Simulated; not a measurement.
A set of 12 reactions (redistribution), with CCSD(T)/CBS values in kJ/mol:

```
                                                                                              reaction      ΔE
     `[NH2][W]([NH2])(=[S])=[S]` + `[SiH3][AlH][Cl]` → `[NH2][W](=[S])(=[S])[Cl]` + `[NH2][AlH][SiH3]`     7.5
                 `[OH][Mg][Cl]` + `C[N](C)[In]([NH2])[Cl]` → `C[N](C)[Mg][OH]` + `[NH2][In]([Cl])[Cl]`    55.2
                                           `CB(O)[SeH]` + `CB(O)[SiH3]` → `CB(C)[SeH]` + `OB(O)[SiH3]`    -2.8
         `[Cl][Ga]([Cl])[SeH]` + `C=[C]([SiH3])[GeH3]` → `[SiH3][Ga]([Cl])[Cl]` + `C=[C]([GeH3])[SeH]`   110.2
                   `[NH2][Sc]([NH2])[Cl]` + `B[Si](C)(C)F` → `[CH3][Sc]([NH2])[NH2]` + `B[Si](C)(F)Cl`   138.9
`CN([SiH3])[SiH2]O` + `[F][W]([F])([F])([F])=[S]` → `CN([SiH3])[SiH2]F` + `[OH][W]([F])([F])([F])=[S]`   -24.4
                         `C[SiH](F)N[SiH2]F` + `[SiH3]B[SiH3]` → `F[SiH2]B[SiH3]` + `C[SiH](F)N[SiH3]`    28.2
                         `[NH2][Y]([Cl])[Cl]` + `O[SiH2]C(F)Cl` → `[Cl][Y]([Cl])[Cl]` + `NC(F)[SiH2]O`  -132.4
                   `C=NB(F)Cl` + `[Cl][Ti]([Cl])([Cl])[Br]` → `C=NB(F)Br` + `[Cl][Ti]([Cl])([Cl])[Cl]`    12.3
              `[AlH2][SiH]([SiH3])CCl` + `OC(S)O[SiH3]` → `O[SiH]([SiH3])CCl` + `[AlH2][CH](S)O[SiH3]`  -123.5
                                                       `NBPS` + `OC1N[SiH2]1` → `OPS` + `NBC1N[SiH2]1`  -100.8
                           `[NH2][Al]([F])[Cl]` + `O[PH][SbH2]` → `[NH2][Al]([F])[PH]O` + `[Cl][SbH2]`   107.4
```

Program: an electronic-structure code. Geometries: PBE0-D4/def2-TZVP. ΔE: electronic, gas phase. CCSD(T)/CBS adds triple-zeta CCSD(T) − MP2 to the extrapolated MP2 energy (def2 sets, frozen cores). DFT in def2-TZVPP. B3LYP here is the variant with VWN-RPA as its local correlation; programs differ in this. Elements past krypton have def2 core potentials. For Br, Ga, Ge, In, Mg, Sb, Sc, Se, Ti, W, Y outer-core shells are correlated without core-valence functions, which leaves a few kJ/mol of doubt a bond. Scalar relativity is left out up to krypton. One conformer a species, not always the lowest. Close contacts that the SMILES don't draw, and that count in the energies: Cl···Al 2.56 Å in `[AlH2][SiH]([SiH3])CCl`; S···Al 2.50 Å in `[AlH2][CH](S)O[SiH3]`.

Problem. Give the mean, mean absolute and largest difference (level minus CCSD(T)/CBS, kJ/mol) for: PBE-D4, PBE, r2SCAN, B3LYP, HF/def2-TZVPP, MP2/def2-TZVPP, SCS-MP2/def2-TZVPP, CCSD/def2-TZVPP, CCSD(T)/def2-TZVPP, HF/def2-QZVPP, SCS-MP2/def2-QZVPP, HF/CBS(def2), MP2/CBS(def2), CCSD/CBS(def2). (Best estimate.)

Solution. The calculation gave: 
```
             level  mean  mean absolute  largest
            PBE-D4   0.2            7.4     16.7
               PBE  -0.4            7.5    -17.5
            r2SCAN   0.3            2.9      6.6
             B3LYP  -2.0            4.2    -12.6
     HF/def2-TZVPP   0.3            8.1    -22.3
    MP2/def2-TZVPP   0.0            4.5    -16.2
SCS-MP2/def2-TZVPP  -0.4            3.5    -12.1
   CCSD/def2-TZVPP   1.1            2.3      5.9
CCSD(T)/def2-TZVPP   1.4            2.3      5.3
     HF/def2-QZVPP  -0.4            8.0    -22.3
SCS-MP2/def2-QZVPP  -1.3            3.3    -11.4
      HF/CBS(def2)  -0.5            8.0    -22.3
     MP2/CBS(def2)  -1.4            4.8    -15.0
    CCSD/CBS(def2)  -0.3            1.5      4.5
```

The largest T1 diagnostic in the set is 0.025, for `[Cl][Ti]([Cl])([Cl])[Cl]` (customary mark 0.02).

CCSD(T)/CBS is a level of theory with its own doubt, and the functionals carry their triple-zeta basis error, so these figures describe this set and don't rank the functionals.

Wall times of runs on species here (4 to 14 atoms): PBE-D4/def2-TZVPP single point (48 runs), 0.6 to 14 s each on 2 to 4 threads, plus one NVIDIA H100 GPU for 3 of the runs; PBE0-D4/def2-TZVPP single point (48 runs), 0.65 to 13 s each on 2 to 4 threads, plus one NVIDIA H100 GPU for 3 of the runs; CCSD(T)/def2-QZVPP single point (4 runs), 13 to 24 s each on 2 to 4 threads, plus one NVIDIA H100 GPU for 2 of the runs; PBE0-D4/def2-TZVP relaxation (48 runs), 6 s to 2.5 min each on 2 to 4 threads, plus one NVIDIA H100 GPU for 4 of the runs; PBE0-D4/def2-TZVP vibrational analysis (35 runs), 8.5 s to 11 min each on 2 to 4 threads, plus one NVIDIA H100 GPU for 2 of the runs; CCSD(T)/def2-TZVPP single point (48 runs), 2.3 s to 15 min each on 2 to 4 threads, plus one NVIDIA H100 GPU for 4 of the runs. They ran on various AMD EPYC, Arm Neoverse and Intel Xeon processors (where recorded). Some hosts and some GPUs were shared, so the times are rough. The program was a development build.
